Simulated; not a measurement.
Correlation energies from several functionals, in hartree. Species: Ir4+ [Xe] 4f14 5d5; Hf4+ [Xe] 4f14; C2+ [He] 2s2. Method: non-relativistic Kohn-Sham, PBE, spin-polarised, spherical densities, point nucleus; computed with a radial shooting solver on a logarithmic mesh with Libxc functionals. Every spin shell is full or empty, so the densities are truly spherical. Functionals are evaluated on that one density, not self-consistently.

functional,Ir4+,Hf4+,C2+
PW92,-7.7160,-7.1723,-0.27400
VWN5,-7.7485,-7.2024,-0.27516
PZ,-7.7155,-7.1766,-0.27374
Chachiyo,-7.6280,-7.0933,-0.26815
LYP,-3.9843,-3.7321,-0.11461
P86,-5.0567,-4.6798,-0.10780
PW91,-4.8413,-4.4735,-0.10874
AM05,-7.2723,-6.7451,-0.24033
TPSS,-4.5006,-4.1586,-0.097704
revTPSS,-4.5354,-4.1926,-0.10271
SCAN,-4.5302,-4.2044,-0.096257
B95,-5.6043,-5.1871,-0.11658
Tao-Mo,-4.4014,-4.0627,-0.074511

Cost: 3 timed runs behind this needed 0.09 to 0.31 s of wall time each, on one thread (processor not recorded).
